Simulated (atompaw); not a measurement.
**Pseudopotential generation for Ge: PAW (atompaw), PBE, scalar-relativistic.**

The input file (atompaw 4.2.0.5):

```
Ge 32
GGA-PBE scalarrelativistic loggrid 1500 logderivrange -3 5 201
4 4 3 0 0 0
4 1 2
0 0 0
c
c
c
v
c
c
v
c
2
2.60 2.10 2.10 2.25
y
2.95
n
y
3.75
n
y
0.05
y
0.8
n
custom polynom2 7 10 vanderbiltortho besselshape
3 0 ultrasoft
2.60
1.80
2.60
2.60
2.35
2.35
PWSCFOUT
UPFDX 0.0125d0 UPFXMIN -7.d0 UPFZMESH 32.d0
END
```

Command:

```bash
atompaw < Ge.input > Ge.log
```

The program printed (summary file):

```
Completed calculations for Ge (AE)

 Exchange-correlation type: GGA, Perdew-Burke-Ernzerhof

 Radial integration grid is logarithmic
 r0 =   2.6318935E-04 h =   8.4220592E-03   n =      1500 rmax =   8.0000000E+01

 Scalar relativistic calculation

 AEatom converged in  45 iterations
   nz     =  32.00
   delta  =       7.277161773879E-17

 All Electron Orbital energies:
  n  l      occupancy      energy
  1  0      2.0000000E+00 -8.0563144E+02
  2  0      2.0000000E+00 -1.0082498E+02
  3  0      2.0000000E+00 -1.2383854E+01
  4  0      2.0000000E+00 -8.6224754E-01
  2  1      6.0000000E+00 -8.8103621E+01
  3  1      6.0000000E+00 -8.4979466E+00
  4  1      2.0000000E+00 -2.8630833E-01
  3  2      1.0000000E+01 -2.1543072E+00

 Total energy
   Total                    :    -4197.66637632372294

 ---
 Completed calculations for Ge (SC)

 Exchange-correlation type: GGA, Perdew-Burke-Ernzerhof

 Radial integration grid is logarithmic
 r0 =   2.6318935E-04 h =   8.4220592E-03   n =      1500 rmax =   8.0000000E+01

 Scalar relativistic calculation

 SCatom converged in   1 iterations
   nz     =  32.00
   delta  =       4.478213365680E-17

 Valence Electron Orbital energies:
  n  l      occupancy      energy
   4  0      2.0000000E+00 -8.6224754E-01
   4  1      2.0000000E+00 -2.8630833E-01

 Total energy
   Total                    :    -4197.66637632423135
   Valence                  :     -163.78359029825992

 PAW parameters:
       lmax =            2
         rc =    2.6184260118170393
        irc =         1094
   rc_shape =    2.1034423838148797
    rc_vloc =    2.1034423838148797
    rc_core =    2.2500666978607997
   Vloc: Non norm-conserving form with l= 3;e=   0.0000E+00
   Projector type: improved polynomial pseudization + Vanderbilt ortho.
   Bessel compensation charge shape zeroed at   2.1034E+00

 Number of basis functions     6
 No.   n  nodes  l      Energy         Cp coeff         Occ
  1    4    3    0   -0.8622475E+00 -0.8542953E+01  0.2000000E+01
  2  999    4    0    0.2950000E+01 -0.1022769E+01  0.0000000E+00
  3    4    2    1   -0.2863083E+00  0.3822350E+01  0.2000000E+01
  4  999    3    1    0.3750000E+01  0.1905030E+00  0.0000000E+00
  5  999    1    2    0.5000000E-01  0.4102107E+03  0.0000000E+00
  6  999    2    2    0.8000000E+00  0.2225168E+03  0.0000000E+00

 Eigenvalues of overlap operator (in the basis of projectors):
    1        5.05379565E-01
    2        1.82129157E+00
    3        2.00998503E+00
    4        1.44032835E+02
    5        7.36792960E+02
    6        1.48441822E+04

 Orbital leakage outside PAW augmentation regions
   orb  is_core?  %out_of_sphere
   1 0    T           0.00
   2 0    T           0.00
   3 0    T           0.00
   4 0    F          23.31
   2 1    T          -0.00
   3 1    T           0.00
   4 1    F          51.78
   3 2    T           0.18

 Summary of PAW energies
   Total valence energy     :   -163.78362129871414
   Smooth energy            :      5.17893711610351
   One center               :   -168.96255841481766
   Smooth kinetic           :      1.92634334435002
   Vloc energy              :     -0.28595613872820
   Smooth exch-corr         :     -2.13284941312584
   One-center xc            :   -156.86087252910227
```

The run took about 5.6 s on one core of a shared server CPU.
